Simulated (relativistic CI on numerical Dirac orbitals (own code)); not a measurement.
Energy levels of Sg17+

These numbers are calculated, not measured: Dirac-Coulomb-Breit CI, KLI orbitals optimised for each configuration, QED by a radiative potential, unscaled Slater integrals (own radial code, finite nucleus).

Configuration list (outside the closed core [Xe] 4f14 5d10): 5f8.6s2.6p, 5f10.6s, 5f8.6s2.7s, 5f8.6s2.8s. The list is cut by size and lacks configurations that can hold low levels.

| No. | Configuration | Term | J | E (eV) | % | Next component (%) | Lifetime (s) |
| --- | --- | --- | --- | --- | --- | --- | --- |
| 1 | 5f8.6s2.6p | 6F° | 11/2 | 0.0000 | 25 | 22 8D° |  |
| 2 | 5f8.6s2.6p | 6G° | 13/2 | 1.0547 | 34 | 20 4H° | 1.62e-01 |
| 3 | 5f8.6s2.6p | 6D° | 7/2 | 1.0844 | 17 | 15 4D° |  |
| 4 | 5f8.6s2.6p | 4F° | 9/2 | 1.7662 | 17 | 13 8G° | 2.54e-02 |
| 5 | 5f8.6s2.6p | 8D° | 9/2 | 2.1764 | 18 | 17 6F° | 6.06e-03 |
| 6 | 5f8.6s2.6p | 6D° | 3/2 | 2.7004 | 15 | 15 6F° | 5.74e+02 |
| 7 | 5f8.6s2.6p | 8G° | 5/2 | 2.8881 | 24 | 20 6F° | 7.69e-03 |
| 8 | 5f8.6s2.6p | 6G° | 11/2 | 3.3680 | 18 | 13 8G° | 3.10e-03 |
| 9 | 5f8.6s2.6p | 6D° | 5/2 | 3.5720 | 19 | 16 4D° | 5.92e-03 |
| 10 | 5f8.6s2.6p | 8G° | 1/2 | 3.8106 | 36 | 36 6F° | 1.74e-02 |
| 11 | 5f8.6s2.6p | 8G° | 7/2 | 3.9461 | 22 | 18 6F° | 3.89e-03 |
| 12 | 5f8.6s2.6p | 4L° | 13/2 | 4.7165 | 14 | 12 4K° | 1.90e-03 |
| 13 | 5f8.6s2.6p | 6F° | 3/2 | 4.7489 | 25 | 21 8G° | 5.53e-03 |
| 14 | 5f8.6s2.6p | 6F° | 11/2 | 4.7828 | 17 | 16 8D° | 7.16e-04 |
| 15 | 5f8.6s2.6p | 6D° | 1/2 | 4.9755 | 39 | 24 8F° | 4.66e-03 |
| 16 | 5f8.6s2.6p | 8F° | 7/2 | 5.4598 | 22 | 17 6D° | 8.69e-04 |
| 17 | 5f8.6s2.6p | 4I° | 9/2 | 5.6519 | 15 | 13 4H° | 2.01e-03 |
| 18 | 5f8.6s2.6p | 4I° | 15/2 | 6.0389 | 16 | 15 4K° | 1.19e-02 |
| 19 | 5f8.6s2.6p | 4L° | 19/2 | 6.1733 | 24 | 22 6K° |  |
| 20 | 5f8.6s2.6p | 6P° | 7/2 | 6.2187 | 18 | 11 6D° | 7.00e-04 |
| 21 | 5f8.6s2.6p | 4M° | 21/2 | 6.2505 | 35 | 18 2N° | 3.57e+02 |
| 22 | 5f8.6s2.6p | 4H° | 13/2 | 6.4917 | 17 | 14 4I° | 9.67e-04 |
| 23 | 5f8.6s2.6p | 4I° | 11/2 | 6.5356 | 13 | 13 6I° | 2.68e-03 |
| 24 | 5f8.6s2.6p | 4K° | 17/2 | 6.5753 | 15 | 15 6L° | 3.39e-01 |
| 25 | 5f8.6s2.6p | 6G° | 9/2 | 6.8797 | 14 | 14 4G° | 6.98e-04 |
| 26 | 5f8.6s2.6p | 8F° | 3/2 | 6.9727 | 22 | 20 6D° | 6.33e-04 |
| 27 | 5f8.6s2.6p | 4G° | 5/2 | 7.0527 | 28 | 27 6H° | 1.84e-03 |
| 28 | 5f8.6s2.6p | 4F° | 9/2 | 7.0814 | 18 | 13 6F° | 8.90e-04 |
| 29 | 5f8.6s2.6p | 4H° | 7/2 | 7.1115 | 19 | 14 4G° | 1.73e-03 |
| 30 | 5f8.6s2.6p | 4I° | 13/2 | 7.2963 | 14 | 13 4K° | 5.97e-03 |
| 31 | 5f8.6s2.6p | 4I° | 15/2 | 7.5595 | 23 | 16 2K° | 6.47e-03 |
| 32 | 5f8.6s2.6p | 4H° | 11/2 | 7.6668 | 17 | 16 4I° | 1.43e-03 |
| 33 | 5f8.6s2.6p | 8G° | 5/2 | 7.7179 | 14 | 14 4G° | 7.98e-04 |
| 34 | 5f8.6s2.6p | 4L° | 19/2 | 7.8452 | 28 | 14 4M° | 3.15e-02 |
| 35 | 5f8.6s2.6p | 6D° | 5/2 | 7.8938 | 22 | 19 6F° | 1.22e-03 |
| 36 | 5f8.6s2.6p | 4G° | 11/2 | 7.9498 | 17 | 11 4K° | 7.31e-04 |
| 37 | 5f8.6s2.6p | 4K° | 17/2 | 7.9640 | 25 | 17 4L° | 4.59e-02 |
| 38 | 5f8.6s2.6p | 6F° | 7/2 | 7.9709 | 19 | 16 6G° | 8.02e-03 |
| 39 | 5f8.6s2.6p | 4G° | 9/2 | 7.9890 | 16 | 13 4F° | 7.68e-04 |
| 40 | 5f8.6s2.6p | 6P° | 3/2 | 8.1817 | 22 | 22 6D° | 4.78e-03 |
| 41 | 5f8.6s2.6p | 4G° | 5/2 | 8.2133 | 17 | 16 4F° | 1.41e-03 |
| 42 | 5f8.6s2.6p | 4K° | 15/2 | 8.2452 | 20 | 15 4I° | 6.96e-03 |
| 43 | 5f8.6s2.6p | 4H° | 11/2 | 8.2623 | 18 | 14 4G° | 2.17e-03 |
| 44 | 5f8.6s2.6p | 6G° | 13/2 | 8.3657 | 16 | 16 4H° | 1.22e-03 |
| 45 | 5f8.6s2.6p | 4F° | 3/2 | 8.6006 | 38 | 24 6G° | 1.50e-03 |
| 46 | 5f8.6s2.6p | 2P° | 1/2 | 8.6272 | 36 | 21 4D° | 5.75e-04 |
| 47 | 5f8.6s2.6p | 4I° | 13/2 | 8.9132 | 19 | 17 4H° | 2.08e-02 |
| 48 | 5f8.6s2.6p | 4F° | 9/2 | 8.9400 | 13 | 12 4H° | 7.31e-04 |
| 49 | 5f8.6s2.6p | 4I° | 9/2 | 9.0167 | 26 | 15 2H° | 1.58e-03 |
| 50 | 5f8.6s2.6p | 4I° | 15/2 | 9.0593 | 24 | 13 6H° | 2.50e-03 |
| 51 | 5f8.6s2.6p | 4G° | 11/2 | 9.2811 | 15 | 14 4H° | 1.67e-03 |
| 52 | 5f8.6s2.6p | 4K° | 17/2 | 9.2907 | 18 | 13 6L° | 4.61e-03 |
| 53 | 5f8.6s2.6p | 4H° | 13/2 | 9.4272 | 16 | 13 4I° | 2.10e-03 |
| 54 | 5f8.6s2.6p | 4F° | 9/2 | 9.4477 | 14 | 11 4H° | 6.70e-04 |
| 55 | 5f8.6s2.6p | 6G° | 3/2 | 9.4639 | 26 | 22 4F° | 7.62e-04 |
| 56 | 5f8.6s2.6p | 4M° | 19/2 | 9.6272 | 16 | 15 2M° | 3.26e-03 |
| 57 | 5f8.6s2.6p | 4G° | 11/2 | 9.8135 | 15 | 13 4K° | 1.67e-03 |
| 58 | 5f8.6s2.6p | 4H° | 7/2 | 9.8336 | 16 | 12 2G° | 9.71e-04 |
| 59 | 5f8.6s2.6p | 4I° | 15/2 | 9.8563 | 22 | 18 4K° | 1.80e-02 |
| 60 | 5f8.6s2.6p | 4G° | 5/2 | 9.8688 | 17 | 14 4F° | 1.21e-03 |
| 61 | 5f8.6s2.6p | 4L° | 17/2 | 9.8890 | 20 | 17 4K° | 5.26e-03 |
| 62 | 5f8.6s2.6p | 4Q° | 21/2 | 9.9874 | 21 | 18 2O° | 2.14e-03 |
| 63 | 5f8.6s2.6p | 4I° | 13/2 | 9.9900 | 15 | 13 4H° | 8.78e-04 |
| 64 | 5f8.6s2.6p | 6K° | 9/2 | 9.9954 | 12 | 11 4G° | 8.39e-04 |
| 65 | 5f8.6s2.6p | 4P° | 5/2 | 10.0062 | 17 | 13 4D° | 5.31e-04 |
| 66 | 5f8.6s2.6p | 4D° | 7/2 | 10.0276 | 17 | 16 4F° | 1.28e-03 |
| 67 | 5f8.6s2.6p | 6I° | 7/2 | 10.1235 | 17 | 16 6H° | 1.46e-03 |
| 68 | 5f8.6s2.6p | 4D° | 1/2 | 10.1343 | 43 | 22 6F° | 6.47e-04 |
| 69 | 5f8.6s2.6p | 4G° | 11/2 | 10.2258 | 18 | 15 2H° | 6.27e-04 |
| 70 | 5f8.6s2.6p | 6D° | 5/2 | 10.3690 | 22 | 18 4D° | 6.53e-04 |

Energies count from the lowest computed level; ° marks odd parity; lifetimes are radiative, by E1, M1, E2, M2 decay to levels of this space only; some are left blank where a channel outside the calculation adds to the decay or the decay crosses a small, uncertain gap.

The mean weight of the leading LS term, summed over parents, in these 70 levels is 21 %, and that of the leading jj configuration (from the same eigenvectors) 62 %, so jj coupling describes them better and the LS labels are nominal.

At this charge energies of transitions that change n are usually good to better than 1 %, and those within a shell (Δn = 0) to a few per cent. Terms inside the open d or f shell come out 10 to 20 % too wide with unscaled integrals.

LS names give the leading component of a level, which can be under half, so a name can repeat, a term be missing and a line seem to break the LS rules.

Timing: the calculation behind this took 2.3 s on one thread (processor not recorded).
